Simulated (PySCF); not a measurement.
**Dipole moment and polarisability of `N#C[SiH2][SiH2]C#N`**

C₂H₄N₂Si₂.
Numbering: `[N:1]#[C:2][SiH2:3][SiH2:4][C:5]#[N:6]` (hydrogens: H7, H8 on Si3; H9, H10 on Si4)

Structure used (PBE0-D3(BJ)/def2-SVP), in Å, numbered top down from 1:
```xyz
10
C2H4N2Si2 angstrom
N     -2.3943    2.0167   -0.5251
C     -1.9100    0.9652   -0.4539
Si    -1.0916   -0.6911   -0.2920
Si     0.9057   -0.3232    0.8843
C      1.9621    0.7472   -0.1999
N      2.6012    1.4088   -0.9063
H     -2.0129   -1.5808    0.4684
H     -0.8330   -1.2229   -1.6575
H      1.6430   -1.5955    1.1208
H      0.6595    0.4036    2.1592
```

Level: PBE0/def2-SVPD (PySCF), static field, nuclei fixed, core orbitals frozen in the response. The polarisability tensor in these axes (au):

```
x   94.40  0.28  1.33
y    0.28 86.94 -6.86
z    1.33 -6.86 75.22
```

Question: Give the principal values, the mean and the anisotropy Δα = √{½[(α1 − α2)² + (α2 − α3)² + (α1 − α3)²]}.

Answer: Principal values 71.98, 90.08 and 94.50 au; mean 85.52 au = 12.67 Å³ = 14.10 × 10⁻⁴⁰ C²·m²/J; Δα = 20.67 au (24 % of the mean).

Question: What is the dipole moment, and where does it point?

Answer: (-0.45, -4.99, 2.27) D, 5.50 D in size, pointing from the negative to the positive side. Measured along this direction, the outermost atoms are N6 and N1 at the negative end and H7 and H9 at the positive end.

Question: What are the principal values of the traceless quadrupole moment, Θ = ½Σq(3rr − r²1), about the centre of nuclear charge?

Answer: -11.52, -0.67, 12.19 D·Å. The values depend on the origin, since the dipole doesn't vanish. The electronic extent ⟨r²⟩ about the same centre is 1053 bohr², a root-mean-square distance of 2.25 Å for the 58 electrons.

Question: Find the Langevin capture rate constant for H3+ (3.023 u) meeting this molecule (111.991 u), k = 2.342 × 10⁻⁹ cm³/s × √(α in Å³ / reduced mass in u).

Answer: The reduced mass is 2.94 u, so k = 4.86 × 10⁻⁹ cm³/s. The formula leaves out the permanent dipole, which adds to the capture rate.

Question: Refractivity n − 1 of an ideal gas of it at 273.15 K and 1 atm, from the electronic α?

Answer: N = p/kT = 2.6868 × 10¹⁹ cm⁻³, so n − 1 = 2π × N × 12.67 × 10⁻²⁴ cm³ = 2139 × 10⁻⁶ at long wavelengths, for an ideal gas.

Question: Rayleigh depolarisation ratio (linearly polarised light, static tensor)?

Answer: ρ = 3Δα²/(45ᾱ² + 4Δα²) = 1281.6/(329109 + 1708.9) = 0.00387.

Question: In a dilute gas of rigid molecules at 273 K, how does the orientational term μ²/3kT compare with the electronic polarisability?

Answer: In Gaussian units μ²/3kT = 267.45 Å³ against 12.67 Å³, a ratio of 21.10; the Debye molar polarisation (4π/3)N_A(α + μ²/3kT) is 706.6 cm³/mol, leaving out the vibrational part.

Geometry: PBE0-D3(BJ)/def2-SVP, one conformer, isolated molecule.

Run time: the TDDFT PBE0/def2-SVPD run behind this (10 atoms in its input) needed 3.2 min of wall time on one thread (processor not recorded).
